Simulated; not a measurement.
Reactions of C2H9BOSi (`CBC[SiH2]O`).

Calculated with an electronic-structure code (gas phase, PBE0-D4/def2-TZVP geometries, no zero-point term in ΔE). CCSD(T)/CBS is the MP2 limit (def2-TZVPP, def2-QZVPP) plus CCSD(T) − MP2 in def2-TZVPP, frozen cores. This one scheme is used for every species. Functionals use def2-TZVPP. For Se outer-core shells are correlated without core-valence functions, which leaves a few kJ/mol of doubt a bond. Scalar relativity is left out up to krypton. One conformer a species, not always the lowest.

| reaction | B2PLYP (eV) |
| --- | --- |
| `CBC[SiH2]O` + `B[SeH]` → `O[SiH2][SeH]` + `BCBC` | 0.26 |
| `CBC[SiH2]O` + CH₃NH₂ → `CBNC` + `C[SiH2]O` | -1.41 |
| `CBC[SiH2]O` → `BOC(C)[SiH3]` | 1.17 |
| `CBC[SiH2]O` + `N=CO` → `COC=N` + `BC[SiH2]O` | 0.96 |
| `CBC[SiH2]O` + `BO[SiH](C)F` → `C[SiH](F)O[SiH2]O` + `BCBC` | 0.06 |
| `CBC[SiH2]O` → `CCBO[SiH3]` | -0.72 |
| `CBC[SiH2]O` + NH₃ → `CBN` + `C[SiH2]O` | -1.31 |
| `CBC[SiH2]O` → `CBC` + `O[SiH]` | 1.98 |
| `CBC[SiH2]O` + H₂S → `CBS` + `C[SiH2]O` | -0.84 |
| `CBC[SiH2]O` + `CCCF` → `CBCF` + `CCC[SiH2]O` | 0.49 |

Q: Give the CCSD(T)/CBS values in the same order. (Best estimate.)

A: the program gave: 0.27, -1.35, 1.22, 0.99, 0.04, -0.65, -1.22, 2.10, -0.79, 0.50 eV.

Largest T1 diagnostic: 0.016, for `O[SiH]`.

Wall-clock times of runs on species here: PBE0-D4/def2-TZVP vibrational analysis (19 runs), 2.9 s to 4 min each. They ran on 2 to 4 threads of various AMD EPYC, Arm Neoverse and Intel Xeon processors (where recorded). Some shared hosts; development build.
